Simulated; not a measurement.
Reaction (isomerisation): `C=CB1C[SiH2]1` → `C#CB[SiH2]C`

Gas-phase electronic energies from the program, PBE0-D4/def2-TZVP geometries. CCSD(T)/CBS adds triple-zeta CCSD(T) − MP2 to the extrapolated MP2 energy (def2 sets, frozen cores). DFT in def2-TZVPP. B3LYP here is the variant with VWN-RPA as its local correlation; programs differ in this. One conformer a species, not always the lowest.

CCSD(T)/CBS gives -19.3 kJ/mol.

(1) Another level gave -5.5 kJ/mol. Which?
A. B3LYP-D4/def2-TZVPP
B. PBE/def2-TZVPP
C. CCSD/def2-TZVPP
D. r2SCAN-D4/def2-TZVPP

Largest T1 diagnostic among the species: 0.014.

Answers

(1) D. r2SCAN-D4 -5.5, B3LYP-D4 -20.5, PBE 4.3, CCSD/def2-TZVPP -25.3 kJ/mol.

In def2-TZVPP, CCSD(T) changes the Hartree–Fock value by +36.2 kJ/mol (the triples alone add +5.6 kJ/mol) and MP2 changes it by +35.3 kJ/mol.

CCSD(T)/CBS has its own doubt, a few kJ/mol and more with outer-core shells, so smaller differences from it don't rank the levels.

Wall-clock times of runs on species here (12 atoms): PBE0-D4/def2-TZVPP single point (2 runs), 2.3 to 2.9 s each; CCSD(T)/def2-TZVPP single point (2 runs), 90 s to 2.4 min each. They ran on 4 threads of AMD EPYC 7B13 or Arm Neoverse V2. The hosts were shared, and the program was a development build.
